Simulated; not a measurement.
The numbers below are computed, except where a source is named.
All-electron atom: Ne2+ in [He] 2s2 2p3.75 3d0.25 (fractional occupations, a model configuration). Level of theory: scalar-relativistic Kohn-Sham, LDA (Slater exchange, Perdew-Wang correlation), spin-polarised, spherical densities, finite nucleus; open shells are filled with parallel spins first; Fermi nuclear charge, rms radius 3.0055 fm (a radial shooting solver on a logarithmic mesh with Libxc functionals).

Normalised radial functions P(r) = r R(r), r in bohr:

r,3s down
0.007321,0.0357
0.009382,0.0448
0.01202,0.0559
0.01541,0.0691
0.01974,0.0846
0.0253,0.1022
0.03242,0.1213
0.04154,0.1407
0.05324,0.1581
0.06822,0.1700
0.08742,0.1714
0.112,0.1562
0.1447,0.1162
0.1854,0.0493
0.2376,-0.0446
0.3045,-0.1553
0.3902,-0.2604
0.5001,-0.3264
0.6408,-0.3165
0.8212,-0.2052
1.052,0.0047
1.348,0.2715
1.728,0.5167
2.214,0.6525
2.86,0.6266
3.666,0.4650
4.697,0.2579
6.019,0.1000
7.714,0.0248
9.885,0.0035
12.67,0.0002

3s down (empty): eigenvalue -17.390 eV, 2 radial nodes at r = 0.213, 1.05 bohr, <r> = 2.78 bohr, 90 % of the charge inside 4.14 bohr.

Run time: the calculation behind this took 0.11 s of wall time on one thread of AMD EPYC 7R43. The host was shared, so the time is rough.
